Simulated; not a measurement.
`C=COC[SiH3]` → `C=COC` + `[SiH2]` at 700 K and 1 bar (silylene formation by 1,1-elimination).

Gas-phase electronic energies from the program, PBE0-D4/def2-TZVP geometries. CCSD(T)/CBS adds triple-zeta CCSD(T) − MP2 to the extrapolated MP2 energy (def2 sets, frozen cores). This one scheme is used for every species. Each species was taken in one conformer, which may not be the lowest.

```csv
species,CCSD(T)/CBS energy (Eh),H − E (kJ/mol),S (J/(mol·K))
`C=COC[SiH3]`,-483.17308,347.2,471.3
`C=COC`,-192.89987,283.2,373.9
`[SiH2]`,-290.19011,56.3,240.4
```

H − E and S are ideal-gas, rigid-rotor, harmonic terms from PBE0-D4/def2-TZVP, for one conformer and one mirror image of each species. 1 Eh = 2625.50 kJ/mol, R = 8.31446 J/(mol·K).

**Question.** By hand: ΔE, ΔH, ΔS and ΔG.

**Answer.** ΔE = (-192.89987) + (-290.19011) − (-483.17308) = 0.08310 Eh = 218.2 kJ/mol. Δ(H − E) = 283.2 + 56.3 − 347.2 = -7.7, so ΔH = 210.5 kJ/mol. ΔS = 373.9 + 240.4 − 471.3 = 143.0 J/(mol·K). ΔG = 210.5 − 700 × (143.0)/1000 = 110.4 kJ/mol.

**Question.** By hand: the equilibrium constant, and the temperature at which ΔG would vanish if ΔH and ΔS stayed fixed.

**Answer.** log₁₀ K = −ΔG/(RT ln 10) = -8.2. ΔG = 0 at ΔH/ΔS = 1472 K.

The number of gas molecules changes by +1, which sets the sign of ΔS. A doubt of 5 kJ/mol in ΔE shifts log₁₀ K by 0.4 here. Other conformers and mirror images would add mixing entropy, several J/(mol·K) or more a flexible species. These are equilibria of isolated gas molecules and say nothing of rates. Largest T1 diagnostic: 0.014 (customary marks: 0.02 for closed shells, 0.045 for open ones).

Wall times of runs on species here (3 to 13 atoms): PBE0-D4/def2-TZVP relaxation (3 runs), 1.3 to 22 s each; PBE0-D4/def2-TZVP vibrational analysis (3 runs), 0.9 s to 2.9 min each. They ran on 2 to 4 threads of Arm Neoverse V2 (where recorded). Some hosts were shared, so the times are rough. The program was a development build.
